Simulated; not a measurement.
Reactions of C$_{3}$H$_{7}$BO (`CBC(C)=O`).

Gas-phase electronic energies from the program, PBE0-D4/def2-TZVP geometries. CBS: MP2 limit from def2 TZ/QZ plus the TZ coupled-cluster correction, frozen cores. This one scheme is used for every species. Triplets are unrestricted, without spin–orbit coupling. For Ga, Ge outer-core shells are correlated without core-valence functions, which leaves a few kJ/mol of doubt a bond. Scalar relativity is left out up to krypton. One conformer a species, not always the lowest. Close contacts that the SMILES don't draw, and that count in the energies: O···B 1.75 Å in `BC(C)=O`; S···B 2.15 Å in `CBCS`; H···Al 1.95 Å in `CB[NH][AlH2]`.

Problem. Order these by ΔE at CCSD(T)/CBS, lowest first. (An estimate is asked.)
A. `CBC(C)=O` + `[OH][GeH3]` → `CC(=O)[O][GeH3]` + `BC`
B. `CBC(C)=O` → `B/C(O)=C/C`
C. `CBC(C)=O` + `BCS` → `CBCS` + `BC(C)=O`
D. `CBC(C)=O` + `C[O][Ga]([OH])[SH]` → `C[O][Ga]([SH])[O]C` + `BC(C)=O`
E. `CBC(C)=O` → `BC(C)=O` + `[CH2]` (triplet)
F. `CBC(C)=O` → `BCC1CO1`
G. `CBC(C)=O` + `[NH2][AlH2]` → `CB[NH][AlH2]` + `CC=O`
H. `CBC(C)=O` + `C[SiH](N)N` → `CB[SiH](N)N` + `CC(C)=O`

Solution. G (-118.1 kJ/mol), A (-41.7 kJ/mol), C (-27.0 kJ/mol), B (+43.3 kJ/mol), H (+51.4 kJ/mol), D (+110.0 kJ/mol), F (+140.1 kJ/mol), E (+483.1 kJ/mol).

Largest T1 diagnostic: 0.017, for `BC(C)=O`.

Wall times of runs on species here (3 to 14 atoms): PBE0-D4/def2-TZVP relaxation (18 runs), 2.2 to 96 s each on 2 to 4 threads, plus one NVIDIA H100 GPU for 2 of the runs; PBE0-D4/def2-TZVP vibrational analysis (13 runs), 1.9 s to 9.6 min each on 2 to 4 threads. They ran on various AMD EPYC, Arm Neoverse and Intel Xeon processors (where recorded). Some hosts and some GPUs were shared, so the times are rough. The program was a development build.
